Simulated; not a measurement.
Input (B3LYP/6-31G*):

Input:
```yaml
crystal:
  periodic: [false, false, false]
  atoms:
    - {symbol: N, position_ang: [0.34946855, 1.20882079, -0.41419792]}
    - {symbol: H, position_ang: [0.18195943, 0.20808383, -0.15265777]}
    - {symbol: H, position_ang: [-0.45811375, 1.56343592, -0.94144577]}
    - {symbol: H, position_ang: [1.19424325, 1.29645620, -0.99157401]}
    - {symbol: F, position_ang: [-0.41519325, -1.24187000, 0.46304125]}
    - {symbol: H, position_ang: [-0.09162354, -2.12276872, 0.37864234]}
    - {symbol: H, position_ang: [0.46399405, 1.76987722, 0.43904939]}
basis:
  gaussian:
    orbitals: 6-31G*
hamiltonian:
  xc: {name: B3LYP}
total_charge: 1
phonons: {temperatures: {t_min: 298.15, t_max: 298.15, t_step: 100}}
```

Output:

```
Functional definition: B3LYP
integrals: 0.01 GiB planned
458 factors; integrals over basis functions are off by at most 4.0e-4 eV
mean field: 0.09 GiB planned
mean field evaluation 1: about -4268.8216 eV, gradient 8.9e1 eV
mean field evaluation 2: about -4260.9389 eV, gradient 1.1e2 eV
mean field evaluation 4: about -4281.4512 eV, gradient 3.7e0 eV
mean field evaluation 8: about -4281.4711 eV, gradient 2.2e-2 eV
mean field -4281.47110341 eV, -157.3411609648 hartree, gradient 2.9e-5 eV, S^2 0.000000; 0 other end points of the search recorded, 0 dependent functions left out
the calculation of the forces begins
reference -4281.47123657 eV, -157.3411658586 hartree; 10, 10 occupied and 30, 30 virtual orbitals, 458 factors
these checks for a lower state are left out or cut short: stability, starts, cluster_reference, orbital_swaps, neighbouring_geometries, increment
integrals: 0.01 GiB planned
458 factors; integrals over basis functions are off by at most 4.0e-4 eV
mean field: 0.09 GiB planned
mean field evaluation 16: about -4281.4708 eV, gradient 1.4e-1 eV
mean field -4281.47088306 eV, -157.3411528674 hartree, gradient 2.6e-6 eV, S^2 0.000000; 0 other end points of the search recorded, 0 dependent functions left out
the calculation of the forces begins
reference -4281.47101620 eV, -157.3411577599 hartree; 10, 10 occupied and 30, 30 virtual orbitals, 458 factors
these checks for a lower state are left out or cut short: stability, starts, cluster_reference, orbital_swaps, neighbouring_geometries, increment
integrals: 0.01 GiB planned
458 factors; integrals over basis functions are off by at most 4.0e-4 eV
mean field: 0.09 GiB planned
mean field -4281.47088545 eV, -157.3411529553 hartree, gradient 2.7e-6 eV, S^2 0.000000; 0 other end points of the search recorded, 0 dependent functions left out
the calculation of the forces begins
reference -4281.47101866 eV, -157.3411578506 hartree; 10, 10 occupied and 30, 30 virtual orbitals, 458 factors
these checks for a lower state are left out or cut short: stability, starts, cluster_reference, orbital_swaps, neighbouring_geometries, increment
integrals: 0.01 GiB planned
458 factors; integrals over basis functions are off by at most 4.0e-4 eV
mean field: 0.09 GiB planned
mean field evaluation 32: about -4281.4709 eV, gradient 5.2e-5 eV
mean field -4281.47089396 eV, -157.3411532677 hartree, gradient 2.6e-6 eV, S^2 0.000000; 0 other end points of the search recorded, 0 dependent functions left out
the calculation of the forces begins
reference -4281.47102714 eV, -157.3411581622 hartree; 10, 10 occupied and 30, 30 virtual orbitals, 458 factors
these checks for a lower state are left out or cut short: stability, starts, cluster_reference, orbital_swaps, neighbouring_geometries, increment
integrals: 0.01 GiB planned
458 factors; integrals over basis functions are off by at most 4.0e-4 eV
mean field: 0.09 GiB planned
mean field -4281.47088989 eV, -157.3411531181 hartree, gradient 3.0e-6 eV, S^2 0.000000; 0 other end points of the search recorded, 0 dependent functions left out
the calculation of the forces begins
reference -4281.47102304 eV, -157.3411580114 hartree; 10, 10 occupied and 30, 30 virtual orbitals, 458 factors
these checks for a lower state are left out or cut short: stability, starts, cluster_reference, orbital_swaps, neighbouring_geometries, increment
integrals: 0.01 GiB planned
458 factors; integrals over basis functions are off by at most 4.0e-4 eV
mean field: 0.09 GiB planned
mean field -4281.47107551 eV, -157.3411599397 hartree, gradient 5.7e-7 eV, S^2 0.000000; 0 other end points of the search recorded, 0 dependent functions left out
the calculation of the forces begins
reference -4281.47120867 eV, -157.3411648332 hartree; 10, 10 occupied and 30, 30 virtual orbitals, 458 factors
these checks for a lower state are left out or cut short: stability, starts, cluster_reference, orbital_swaps, neighbouring_geometries, increment
integrals: 0.01 GiB planned
458 factors; integrals over basis functions are off by at most 4.0e-4 eV
mean field: 0.09 GiB planned
mean field -4281.47107611 eV, -157.3411599616 hartree, gradient 5.9e-7 eV, S^2 0.000000; 0 other end points of the search recorded, 0 dependent functions left out
the calculation of the forces begins
reference -4281.47120929 eV, -157.3411648558 hartree; 10, 10 occupied and 30, 30 virtual orbitals, 458 factors
these checks for a lower state are left out or cut short: stability, starts, cluster_reference, orbital_swaps, neighbouring_geometries, increment
integrals: 0.01 GiB planned
458 factors; integrals over basis functions are off by at most 4.1e-4 eV
mean field: 0.09 GiB planned
mean field -4281.47104204 eV, -157.3411587098 hartree, gradient 1.1e-6 eV, S^2 0.000000; 0 other end points of the search recorded, 0 dependent functions left out
[...]
mean field -4281.47105638 eV, -157.3411592366 hartree, gradient 6.3e-7 eV, S^2 0.000000; 0 other end points of the search recorded, 0 dependent functions left out
the calculation of the forces begins
reference -4281.47118958 eV, -157.3411641318 hartree; 10, 10 occupied and 30, 30 virtual orbitals, 458 factors
these checks for a lower state are left out or cut short: stability, starts, cluster_reference, orbital_swaps, neighbouring_geometries, increment
integrals: 0.01 GiB planned
458 factors; integrals over basis functions are off by at most 4.0e-4 eV
mean field: 0.09 GiB planned
mean field -4281.47097389 eV, -157.3411562051 hartree, gradient 1.5e-6 eV, S^2 0.000000; 0 other end points of the search recorded, 0 dependent functions left out
the calculation of the forces begins
reference -4281.47110714 eV, -157.3411611019 hartree; 10, 10 occupied and 30, 30 virtual orbitals, 458 factors
these checks for a lower state are left out or cut short: stability, starts, cluster_reference, orbital_swaps, neighbouring_geometries, increment
integrals: 0.01 GiB planned
458 factors; integrals over basis functions are off by at most 4.0e-4 eV
mean field: 0.09 GiB planned
mean field -4281.47097171 eV, -157.3411561251 hartree, gradient 1.9e-6 eV, S^2 0.000000; 0 other end points of the search recorded, 0 dependent functions left out
the calculation of the forces begins
reference -4281.47110480 eV, -157.3411610160 hartree; 10, 10 occupied and 30, 30 virtual orbitals, 458 factors
these checks for a lower state are left out or cut short: stability, starts, cluster_reference, orbital_swaps, neighbouring_geometries, increment
integrals: 0.01 GiB planned
458 factors; integrals over basis functions are off by at most 4.0e-4 eV
mean field: 0.09 GiB planned
mean field -4281.47108529 eV, -157.3411602992 hartree, gradient 5.0e-7 eV, S^2 0.000000; 0 other end points of the search recorded, 0 dependent functions left out
the calculation of the forces begins
reference -4281.47121846 eV, -157.3411651930 hartree; 10, 10 occupied and 30, 30 virtual orbitals, 458 factors
these checks for a lower state are left out or cut short: stability, starts, cluster_reference, orbital_swaps, neighbouring_geometries, increment
integrals: 0.01 GiB planned
458 factors; integrals over basis functions are off by at most 4.0e-4 eV
mean field: 0.09 GiB planned
mean field evaluation 128: about -4281.4711 eV, gradient 2.2e-6 eV
mean field -4281.47108639 eV, -157.3411603397 hartree, gradient 2.2e-6 eV, S^2 0.000000; 0 other end points of the search recorded, 0 dependent functions left out
the calculation of the forces begins
reference -4281.47121956 eV, -157.3411652335 hartree; 10, 10 occupied and 30, 30 virtual orbitals, 458 factors
these checks for a lower state are left out or cut short: stability, starts, cluster_reference, orbital_swaps, neighbouring_geometries, increment
integrals: 0.01 GiB planned
458 factors; integrals over basis functions are off by at most 4.0e-4 eV
mean field: 0.09 GiB planned
mean field -4281.47107865 eV, -157.3411600551 hartree, gradient 9.2e-7 eV, S^2 0.000000; 0 other end points of the search recorded, 0 dependent functions left out
the calculation of the forces begins
reference -4281.47121178 eV, -157.3411649476 hartree; 10, 10 occupied and 30, 30 virtual orbitals, 458 factors
these checks for a lower state are left out or cut short: stability, starts, cluster_reference, orbital_swaps, neighbouring_geometries, increment
integrals: 0.01 GiB planned
458 factors; integrals over basis functions are off by at most 4.0e-4 eV
mean field: 0.09 GiB planned
mean field -4281.47107931 eV, -157.3411600795 hartree, gradient 2.8e-6 eV, S^2 0.000000; 0 other end points of the search recorded, 0 dependent functions left out
the calculation of the forces begins
reference -4281.47121252 eV, -157.3411649747 hartree; 10, 10 occupied and 30, 30 virtual orbitals, 458 factors
these checks for a lower state are left out or cut short: stability, starts, cluster_reference, orbital_swaps, neighbouring_geometries, increment
integrals: 0.01 GiB planned
458 factors; integrals over basis functions are off by at most 4.0e-4 eV
mean field: 0.09 GiB planned
mean field -4281.47102982 eV, -157.3411582608 hartree, gradient 1.1e-6 eV, S^2 0.000000; 0 other end points of the search recorded, 0 dependent functions left out
the calculation of the forces begins
reference -4281.47116287 eV, -157.3411631501 hartree; 10, 10 occupied and 30, 30 virtual orbitals, 458 factors
these checks for a lower state are left out or cut short: stability, starts, cluster_reference, orbital_swaps, neighbouring_geometries, increment
integrals: 0.01 GiB planned
458 factors; integrals over basis functions are off by at most 4.0e-4 eV
mean field: 0.09 GiB planned
mean field -4281.47102602 eV, -157.3411581209 hartree, gradient 2.9e-6 eV, S^2 0.000000; 0 other end points of the search recorded, 0 dependent functions left out
the calculation of the forces begins
reference -4281.47115931 eV, -157.3411630194 hartree; 10, 10 occupied and 30, 30 virtual orbitals, 458 factors
these checks for a lower state are left out or cut short: stability, starts, cluster_reference, orbital_swaps, neighbouring_geometries, increment
integrals: 0.01 GiB planned
458 factors; integrals over basis functions are off by at most 4.0e-4 eV
mean field: 0.09 GiB planned
mean field evaluation 160: about -4281.4711 eV, gradient 2.7e-6 eV
mean field -4281.47108336 eV, -157.3411602280 hartree, gradient 2.7e-6 eV, S^2 0.000000; 0 other end points of the search recorded, 0 dependent functions left out
the calculation of the forces begins
reference -4281.47121657 eV, -157.3411651234 hartree; 10, 10 occupied and 30, 30 virtual orbitals, 458 factors
these checks for a lower state are left out or cut short: stability, starts, cluster_reference, orbital_swaps, neighbouring_geometries, increment
integrals: 0.01 GiB planned
458 factors; integrals over basis functions are off by at most 4.0e-4 eV
mean field: 0.09 GiB planned
mean field -4281.47108379 eV, -157.3411602440 hartree, gradient 2.9e-6 eV, S^2 0.000000; 0 other end points of the search recorded, 0 dependent functions left out
the calculation of the forces begins
reference -4281.47121692 eV, -157.3411651363 hartree; 10, 10 occupied and 30, 30 virtual orbitals, 458 factors
these checks for a lower state are left out or cut short: stability, starts, cluster_reference, orbital_swaps, neighbouring_geometries, increment
integrals: 0.01 GiB planned
458 factors; integrals over basis functions are off by at most 4.0e-4 eV
mean field: 0.09 GiB planned
mean field -4281.47102915 eV, -157.3411582359 hartree, gradient 2.8e-6 eV, S^2 0.000000; 0 other end points of the search recorded, 0 dependent functions left out
the calculation of the forces begins
reference -4281.47116246 eV, -157.3411631351 hartree; 10, 10 occupied and 30, 30 virtual orbitals, 458 factors
these checks for a lower state are left out or cut short: stability, starts, cluster_reference, orbital_swaps, neighbouring_geometries, increment
integrals: 0.01 GiB planned
458 factors; integrals over basis functions are off by at most 4.0e-4 eV
mean field: 0.09 GiB planned
mean field -4281.47102992 eV, -157.3411582643 hartree, gradient 2.7e-6 eV, S^2 0.000000; 0 other end points of the search recorded, 0 dependent functions left out
the calculation of the forces begins
reference -4281.47116295 eV, -157.3411631529 hartree; 10, 10 occupied and 30, 30 virtual orbitals, 458 factors
WARN: phonons: modes at or below zero, which the zero-point energy, F, S and C_V leave out: 1, the lowest at -19.92 cm⁻¹ …
Total energy: -4281.47123657 eV, -157.3411658586 hartree
Atom 0 at     0.349469     1.208821    -0.414198 Å, force    -0.000032    -0.000914     0.000158 eV/Å
Atom 1 at     0.181959     0.208084    -0.152658 Å, force    -0.000144     0.000525     0.000018 eV/Å
Atom 2 at    -0.458114     1.563436    -0.941446 Å, force     0.000055     0.000452    -0.000193 eV/Å
Atom 3 at     1.194243     1.296456    -0.991574 Å, force     0.000111     0.000316    -0.000122 eV/Å
Atom 4 at    -0.415193    -1.241870     0.463041 Å, force    -0.000066    -0.001139     0.000214 eV/Å
Atom 5 at    -0.091624    -2.122769     0.378642 Å, force    -0.000060     0.000289    -0.000003 eV/Å
Atom 6 at     0.463994     1.769877     0.439049 Å, force     0.000136     0.000470    -0.000072 eV/Å
Dipole moment:     0.427172     0.617520    -0.377676 e Å
Vibrations: -19.92 247.63 281.15 301.34 448.03 1496.56 1542.44 1568.50 1759.92 1771.63 3138.75 3417.44 3504.43 3509.62 3881.03 cm⁻¹, zero-point energy 1.665633 eV
```

The blocks after the first are displaced geometries, from whose forces the wavenumbers follow.

The dipole moment of an ion depends on the origin.
